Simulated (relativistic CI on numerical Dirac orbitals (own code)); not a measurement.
# Sensitivity of the levels of No⁷³⁺ to α and to the nuclear radius

Calculated at this level of theory: Dirac-Coulomb-Breit CI, separate exchange-only KLI orbitals for each configuration, derivatives by finite differences, unscaled Slater integrals, QED left out (own radial code, finite nucleus).

Configuration list (outside the closed core [Ar] 3d10): 4s, 4p, 4d, 4f, 5s, 5p, 5d, 5f. Levels of other configurations are missing.

With x = (α/α₀)² − 1 an excitation energy changes as ω = ω₀ + qx; K = 2q/ω₀ is the relative enhancement. Terms are leading LS components, so labels can repeat. The field-shift factor is F = δν/δ⟨r²⟩ for the transition from the lowest level.

Lowest level 4s ²S1/2.

```
    Level  ω₀ (cm⁻¹)   q (cm⁻¹)  F (GHz/fm²)
4p ²P°1/2    1470447     451800       -35200
4p ²P°3/2    6070357  7.495e+06       -41900
 4d ²D3/2    8081432  7.682e+06       -41800
 4d ²D5/2    8974637  8.636e+06       -41700
4f ²F°5/2   11038361  8.602e+06       -41400
4f ²F°7/2   11317289  8.872e+06       -41300
 5s ²S1/2   19945465  4.611e+06       -21800
5p ²P°1/2   20665768    4.8e+06       -38200
5p ²P°3/2   22862200  8.105e+06       -41400
 5d ²D3/2   23837283  8.191e+06       -41400
 5d ²D5/2   24278120  8.662e+06       -41300
5f ²F°5/2   25206258  8.643e+06       -41200
5f ²F°7/2   25360609  8.795e+06       -41100
```

At this charge energies of transitions that change n are usually good to better than 1 %, and those within a shell (Δn = 0) to a few per cent.

Which transition from the lowest level has the largest |K|?

4p ²P°3/2 at 6070357 cm⁻¹, K = 2.47.
